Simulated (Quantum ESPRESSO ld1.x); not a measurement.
Q: These are the eigenvalues of the occupied orbitals of an atom or ion with whole-number occupations (eV). Method: scalar-relativistic Kohn-Sham, PW91, spin-unpolarised, spherical densities, point nucleus; computed with ld1.x of Quantum ESPRESSO 7.5.

orbital  eigenvalue
1s          -132388
2s         -25271.8
2p         -20547.7
3s         -6491.85
3p         -5198.25
3d         -4174.56
4s         -1708.66
4p         -1287.53
4d         -898.002
4f         -496.605
5s         -392.325
5p         -258.914
5d         -127.938
6s         -61.0975
6p         -30.3581
5f         -10.1459
7s          -9.2743

Which element is it, and in what charge state? The configuration may be excited.

A: Z = 97, berkelium, charge +1: Bk+ in [Rn] 5f9 7s1. The list shows which subshells hold electrons but not how many an open one holds; the 1s level, -4865.2 hartree, gives Z - s = 98.6 by -(Z - s)^2/2, which with screening and relativity narrows Z to a few neighbours, and the depths of the outer levels then fix element, charge and occupations together.

Run time: the calculation behind this took 1 s (wall time) on one thread of Intel Xeon at 2.6 GHz. The host was shared, so the time is rough.
